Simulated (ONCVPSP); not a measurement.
## Logarithmic derivatives: aluminium, ONCV

```
Element                 : Al
Generator               : ONCVPSP 4.0.1
Type                    : optimised norm-conserving Vanderbilt (ONCV)
Functional              : revPBE
Relativity              : scalar-relativistic
Frozen core             : [He]
Valence charge          : 11
Reference configuration : 2s2 2p6 3s1.5 3p1.5
Partial waves           : 2s+3s: rc 0.90 bohr, ncon 4, nbas 8, qcut 10.1 1/bohr, 3 projectors, debl 3.5 Ha; 2p+3p: rc 1.25 bohr, ncon 4, nbas 8, qcut 8.9 1/bohr, 2 projectors; d scattering state at 0.02 Ha: rc 0.95 bohr, ncon 4, nbas 7, qcut 12.1 1/bohr, 2 projectors, debl 2.7 Ha
Local potential         : polynomial inside 0.80 bohr (lpopt 5, dvloc0 2 Ha)
Core correction         : Teter function, fcfact 5.75, rcfact 1.25
```

The phase is arctan(r·R′/R) of the radial function R(r), unwrapped; energies in Ha, scanned from -6 to 5 Ha. A pole is an energy at which the radial function vanishes at the test radius. The pseudo phase is shifted by a multiple of π to meet the all-electron one at the reference energy, and phase errors are pseudo minus all-electron; the curves can meet again beyond the range given. Levels narrower than the energy grid can be missing from the lists of poles.

Problem. For each channel, where are the poles, and over which energies does the pseudopotential scatter like the atom?

Solution.

```csv
channel,radius (bohr),reference energy (Ha),"poles, all-electron","poles, pseudo",unbroken range about the reference energy with phases within 0.05 rad,phase error 1 Ha above the reference energy (rad)
s,0.91,-0.30,-1.99,-1.99,the whole range,+0.000
p,1.27,-0.11,-2.25,-2.25,the whole range,+0.001
d,0.96,0.02,none,none,the whole range,+0.000
```

Phases in the p channel:

```json
{"E (Ha)": "-5.96", "all-electron": "1.224", "pseudo": "1.224"}
{"E (Ha)": "-5.68", "all-electron": "1.207", "pseudo": "1.207"}
{"E (Ha)": "-5.40", "all-electron": "1.187", "pseudo": "1.187"}
{"E (Ha)": "-5.12", "all-electron": "1.163", "pseudo": "1.163"}
{"E (Ha)": "-4.84", "all-electron": "1.134", "pseudo": "1.134"}
{"E (Ha)": "-4.56", "all-electron": "1.096", "pseudo": "1.096"}
{"E (Ha)": "-4.28", "all-electron": "1.046", "pseudo": "1.046"}
{"E (Ha)": "-4.00", "all-electron": "0.973", "pseudo": "0.973"}
{"E (Ha)": "-3.72", "all-electron": "0.857", "pseudo": "0.857"}
{"E (Ha)": "-3.44", "all-electron": "0.639", "pseudo": "0.640"}
{"E (Ha)": "-3.16", "all-electron": "0.149", "pseudo": "0.149"}
{"E (Ha)": "-2.88", "all-electron": "-0.714", "pseudo": "-0.714"}
{"E (Ha)": "-2.60", "all-electron": "-1.278", "pseudo": "-1.278"}
{"E (Ha)": "-2.32", "all-electron": "-1.531", "pseudo": "-1.531"}
{"E (Ha)": "-2.04", "all-electron": "-1.669", "pseudo": "-1.669"}
{"E (Ha)": "-1.76", "all-electron": "-1.762", "pseudo": "-1.762"}
{"E (Ha)": "-1.48", "all-electron": "-1.837", "pseudo": "-1.837"}
{"E (Ha)": "-1.20", "all-electron": "-1.903", "pseudo": "-1.903"}
{"E (Ha)": "-0.92", "all-electron": "-1.969", "pseudo": "-1.969"}
{"E (Ha)": "-0.64", "all-electron": "-2.040", "pseudo": "-2.040"}
{"E (Ha)": "-0.36", "all-electron": "-2.120", "pseudo": "-2.120"}
{"E (Ha)": "-0.08", "all-electron": "-2.215", "pseudo": "-2.215"}
{"E (Ha)": "0.20", "all-electron": "-2.333", "pseudo": "-2.333"}
{"E (Ha)": "0.48", "all-electron": "-2.483", "pseudo": "-2.482"}
{"E (Ha)": "0.76", "all-electron": "-2.675", "pseudo": "-2.674"}
{"E (Ha)": "1.04", "all-electron": "-2.913", "pseudo": "-2.912"}
{"E (Ha)": "1.32", "all-electron": "-3.186", "pseudo": "-3.183"}
{"E (Ha)": "1.60", "all-electron": "-3.460", "pseudo": "-3.457"}
{"E (Ha)": "1.88", "all-electron": "-3.702", "pseudo": "-3.698"}
{"E (Ha)": "2.16", "all-electron": "-3.897", "pseudo": "-3.893"}
{"E (Ha)": "2.44", "all-electron": "-4.047", "pseudo": "-4.043"}
{"E (Ha)": "2.72", "all-electron": "-4.162", "pseudo": "-4.158"}
{"E (Ha)": "3.00", "all-electron": "-4.252", "pseudo": "-4.248"}
{"E (Ha)": "3.28", "all-electron": "-4.324", "pseudo": "-4.319"}
{"E (Ha)": "3.56", "all-electron": "-4.381", "pseudo": "-4.376"}
{"E (Ha)": "3.84", "all-electron": "-4.428", "pseudo": "-4.424"}
{"E (Ha)": "4.12", "all-electron": "-4.468", "pseudo": "-4.463"}
{"E (Ha)": "4.40", "all-electron": "-4.503", "pseudo": "-4.497"}
{"E (Ha)": "4.68", "all-electron": "-4.532", "pseudo": "-4.526"}
{"E (Ha)": "4.96", "all-electron": "-4.558", "pseudo": "-4.552"}
```

Timing: the ONCVPSP run behind this needed 3.7 s on one thread (processor not recorded).
